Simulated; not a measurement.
Reactions of C3H6FN, SMILES `CC=C(N)F`.

Gas-phase electronic energies from the program, PBE0-D4/def2-TZVP geometries. CCSD(T)/CBS adds triple-zeta CCSD(T) − MP2 to the extrapolated MP2 energy (def2 sets, frozen cores). This one scheme is used for every species. Double bonds are as drawn, so ΔE can hold a change between cis and trans. Functionals use def2-TZVPP. B3LYP here is the variant with VWN-RPA as its local correlation; programs differ in this. Each species was taken in one conformer, which may not be the lowest.

| reaction | B3LYP-D4 (kcal/mol) | CCSD(T)/CBS(def2) (kcal/mol) |
| --- | --- | --- |
| `C/C=C(\N)F` → `C=C(N)CF` | 2.6 | 2.1 |
| `C/C=C(\N)F` + BH₃ → `B/C=C(/N)F` + CH₄ | -29.5 | -26.7 |
| `C/C=C(\N)F` + HCl → `C/C=C(\N)Cl` + H–F | -0.2 | -3.2 |
| `C/C=C(\N)F` → `CC(=N)CF` | 0.3 | -1.2 |
| `C/C=C(\N)F` → `C=C(F)NC` | 7.2 | 8.0 |
| `C/C=C(\N)F` → `C=CNCF` | 4.9 | 5.1 |
| `C/C=C(\N)F` + H₂O → `C/C=C(\N)O` + H–F | -1.0 | -2.5 |
| `C/C=C(\N)F` + NH₃ → `N/C=C(\N)F` + CH₄ | 3.2 | 5.1 |
| `C/C=C(\N)F` → `NC/C=C\F` | 10.9 | 9.3 |
| `C/C=C(\N)F` → `CC(F)C=N` | 2.4 | 0.5 |

Largest T1 diagnostic: 0.013, for `B/C=C(/N)F`.

Wall times of runs on species here (2 to 12 atoms): PBE0-D4/def2-TZVPP single point (17 runs), 0.15 to 6.5 s each; CCSD(T)/def2-TZVPP single point (17 runs), 0.25 s to 2.8 min each. They ran on 2 to 4 threads of various AMD EPYC, Arm Neoverse and Intel Xeon processors (where recorded). Some hosts were shared with other jobs. The program was a development build.
